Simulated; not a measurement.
Bk8+, 89 electrons, occupied as [Hg] 5f6 6p3 (the NIST ground configuration).

Method: scalar-relativistic Kohn-Sham, r2SCAN, spin-polarised, spherical densities, finite nucleus; open shells are filled with parallel spins first (spin-orbit coupling, left out, can overturn this in heavy ions); meta-GGA in the generalised Kohn-Sham scheme; Fermi nuclear charge, rms radius 5.82 fm (estimated from 0.836 A^(1/3) + 0.57 fm); computed with a radial shooting solver on a logarithmic mesh with Libxc functionals.

Energy parts (hartree):
part                       energy
total                 -32036.3565
kinetic                38534.3635
electron-nucleus      -81506.3833
Hartree                11452.0295
exchange-correlation    -516.3662

Orbitals (lengths in bohr, moments of r in powers of bohr; r(90%) holds 90 % of the orbital's charge):
orbital,occ.,eigenvalue (hartree),r(90%)
1s up,1,-4862.648,0.0235
1s down,1,-4862.637,0.0235
2s up,1,-933.0296,0.0828
2s down,1,-933.0275,0.0828
2p up,3,-760.9167,0.0819
2p down,3,-760.9103,0.0819
3s up,1,-243.3589,0.201
3s down,1,-243.3064,0.201
3p up,3,-196.0250,0.212
3p down,3,-195.9688,0.212
3d up,5,-158.0906,0.200
3d down,5,-158.0462,0.200
4s up,1,-67.37645,0.419
4s down,1,-67.34548,0.420
4p up,3,-51.89241,0.459
4p down,3,-51.87020,0.459
4d up,5,-37.37982,0.486
4d down,5,-37.35237,0.486
4f up,7,-22.46218,0.494
4f down,7,-22.41215,0.494
5s up,1,-18.65527,0.849
5s down,1,-18.49571,0.846
5p up,3,-13.77002,0.963
5p down,3,-13.56755,0.959
5d up,5,-8.84953,1.13
5d down,5,-8.60484,1.12
6s up,1,-6.02451,1.74
6s down,1,-5.68119,1.74
6p up,3,-4.63020,2.02
6p down,0,-4.29310,2.04
5f up,6,-4.23518,1.55
5f down,0,-3.93518,1.54
6d up,0,-3.18027,2.49
6d down,0,-2.87477,2.49
7s up,0,-2.71640,3.22
7s down,0,-2.43680,3.18

The highest occupied level is 5f up at -115.25 eV. The configuration is held as typed, so some empty levels lie below it. For comparison, the ionisation energy in NIST's Atomic Spectra Database is 130 eV (theoretical). In exact Kohn-Sham theory the highest level is minus the ionisation energy, but local and semilocal functionals leave it too shallow, through self-interaction and a potential that decays too fast; potentials with the right tail come closer. Spin moment in Bohr magnetons: 9. The density falls to 0.001 e/bohr^3 at r = 2.79 bohr. The electron density at the nucleus is 1.054e+07 e/bohr^3 (large components only).

Timing: the calculation behind this took 0.38 s on one thread (processor not recorded).
